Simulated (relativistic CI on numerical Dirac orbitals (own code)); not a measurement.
## Po II: what numerical and physical settings do to a radial Dirac CI calculation

Reference input:

```
atom Po  Z=84  charge=1  electrons=83
nucleus A=209  rms_radius_fm=5.5628
hamiltonian dirac-coulomb  breit=on  qed=on  c_scale=1
orbitals kli  potential=per-configuration
slater_scale 1
correlation none
mixing on
grid step=0.0125 r_max=129.7
scf mixing=0.4 start=green max_iterations=150 tolerance=2e-08 node_fill=0.05
configurations
  [Xe] 4f14 5d10 6s2 6p3
end
```

Computed lowest total energy -22184.99689 Ha, first excitation 17636.9 cm⁻¹, 12 SCF steps. Runs with settings changed; * marks those that are bad on purpose (the QED terms keep the true α when c is scaled):

```tsv
Changed	Outcome	Lowest level	ΔE (Ha)	First excitation (cm⁻¹)	SCF steps	Message
QED terms off, start potential bare, Breit term off	converged	6p³ ⁴S°3/2	-45.6	17862.8	21	
QED terms off	converged	6p³ ⁴S°3/2	-18.7	17632.4	12	
speed of light × 0.8, node fill of the KLI weights 0.01, QED terms off	converged	6p³ ²P°3/2	-1280	36614.2	12	
speed of light × 0.05 *	not converged				1	SCF of 1s2 2s2 2p6 3s2 3p6 3d10 4s2 4p6 4d10 4f14 5s2 5p6 5d10 6s2 6p3 stopped: an orbital could not be found
configuration list: extra electron *	refused				0	configuration [Xe] 4f14 5d10 6s2 6p3 7s has 84 electrons, the ion has 83
```

With so few configurations and no correlation, terms lie too far apart (by 10 to 50 % near neutrality), their order can be wrong, and levels of other configurations are missing.
